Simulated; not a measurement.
All-electron atom: the rubidium ion Rb3+ in [Ar] 3d10 4s2 4p3.5 4d0.5 (fractional occupations, a model configuration). Method: Dirac Kohn-Sham, PBE, spin-unpolarised, spherical densities, finite nucleus; open shells are shared between the two j in proportion to 2j + 1; Fermi nuclear charge, rms radius 4.2036 fm; computed with a radial shooting solver on a logarithmic mesh with Libxc functionals.

Normalised radial functions P(r) = r R(r) (large component), r in bohr:

r,3d3/2,4s1/2
0.005718,0.0002,0.1079
0.007626,0.0005,0.1317
0.01017,0.0010,0.1561
0.01346,0.0022,0.1771
0.01795,0.0048,0.1896
0.02394,0.0103,0.1838
0.03193,0.0219,0.1484
0.04259,0.0453,0.0729
0.0568,0.0906,-0.0444
0.07576,0.1733,-0.1847
0.101,0.3128,-0.2978
0.1348,0.5249,-0.3072
0.1798,0.8043,-0.1490
0.2398,1.1038,0.1544
0.3198,1.3299,0.4433
0.4265,1.3745,0.4811
0.5688,1.1917,0.1450
0.7587,0.8461,-0.4205
1.012,0.4751,-0.8776
1.339,0.2065,-0.9635
1.786,0.0609,-0.6929
2.382,0.0110,-0.3240
3.177,0.0011,-0.0930
4.237,0.0000,-0.0145
5.651,0.0000,-0.0010
7.537,0.0000,0.0000
10.05,0.0000,0.0000

3d3/2: eigenvalue -142.12 eV, 0 radial nodes, <r> = 0.521 bohr, 90 % of the charge inside 0.848 bohr. 4s1/2: eigenvalue -65.178 eV, 3 radial nodes at r = 0.0515, 0.209, 0.616 bohr, <r> = 1.39 bohr, 90 % of the charge inside 2.02 bohr.

The run behind this took 0.18 s on one thread (processor not recorded).
